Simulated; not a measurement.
Values are calculated unless marked as measured or tabulated.
Species: the iron ion Fe2+. Configuration: [Ne] 3s1.75 3p6 3d6 4f0.25 (fractional occupations, a model configuration). Level of theory: scalar-relativistic Kohn-Sham, B86b exchange with PBE correlation, spin-unpolarised, spherical densities, finite nucleus; Fermi nuclear charge, rms radius 3.7377 fm (a radial shooting solver on a logarithmic mesh with Libxc functionals).

Normalised radial functions P(r) = r R(r), r in bohr:

r	3p
0.005445	0.0059
0.007321	0.0103
0.009843	0.0178
0.01323	0.0305
0.01793	0.0521
0.02411	0.0863
0.03242	0.1391
0.04359	0.2165
0.0586	0.3207
0.07879	0.4441
0.1059	0.5590
0.1436	0.6095
0.193	0.5130
0.2595	0.2092
0.3489	-0.2815
0.4691	-0.8077
0.6306	-1.1347
0.8479	-1.1055
1.149	-0.7800
1.545	-0.4034
2.077	-0.1446
2.793	-0.0326
3.755	-0.0040
5.048	-0.0002
6.787	0.0000
9.198	0.0000
12.37	0.0000
16.63	0.0000
22.35	0.0000

3p: eigenvalue -82.195 eV, 1 radial node at r = 0.297 bohr, <r> = 0.854 bohr, 90 % of the charge inside 1.32 bohr.

The calculation behind this needed 0.11 s (wall time) on one thread (processor not recorded).
